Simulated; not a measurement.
Dynamic dipole polarisability and lines of the rutherfordium ion Rf3+, [Rn] 5f14 7s1. Method: scalar-relativistic Kohn-Sham, LDA (Slater exchange, Perdew-Wang correlation), spin-polarised, spherical densities, finite nucleus; open shells are filled with parallel spins first (spin-orbit coupling, left out, can overturn this in heavy ions); Fermi nuclear charge, rms radius of each element as measured or else 0.836 A^(1/3) + 0.57 fm; computed with a radial shooting solver on a logarithmic mesh with Libxc functionals. Time-dependent linear response with the Hartree and adiabatic LDA kernel, continuum included through the Sternheimer equations, no spin-orbit coupling, so fine structure and intercombination lines are absent. Lines are the poles of the dipole polarisability below minus the highest occupied eigenvalue, found on a grid refined at the orbital gaps; the lowest seven at most are given, and weak or close lines can be missed. The first line takes the name of the lowest orbital gap if no other gap lies below it; otherwise a line is named after a gap within 0.6 % of it, if that gap stands alone.

| photon energy (eV) | alpha (bohr^3) |
|---|---|
| 0 | 14.99 |
| 1.419 | 15.26 |
| 3.311 | 16.64 |
| 5.203 | 20.24 |
| 7.095 | 32.01 |
| 8.987 | 2827 |
| 10.878 | -17.11 |
| 12.770 | -4.673 |
| 14.662 | -0.3439 |
| 16.554 | 2.259 |
| 18.446 | 2.831 |
| 20.338 | 23.42 |
| 22.230 | -1.027 |
| 24.122 | 2.106 |
| 26.014 | 3.588 |
| 27.906 | 4.811 |

Lines (eV, oscillator strength): 9.003 (137.7 nm, 7s-7p), f = 1.12; 18.400 (67.38 nm, unassigned), f = 0.00484; 20.673 (59.97 nm, unassigned), f = 0.389. Higher lines, where found, are left out when the end of the mesh affects them. Those listed give 73 % of the static polarisability (sum of f/w^2). Orbital energy gaps for comparison: 7s-7p 8.981 eV; 5f-6d 18.670 eV; 5f-6d down 19.272 eV; 7s-8p 19.359 eV; 7s-9p 23.164 eV. At laser wavelengths: 1550 nm 15.08, 1064 nm 15.17, 780 nm 15.33, 532 nm 15.75, 355 nm 16.86, 266 nm 18.83, 193 nm 25.80 bohr^3.

Run time: the run behind this took 18 s of wall time on one thread (processor not recorded).
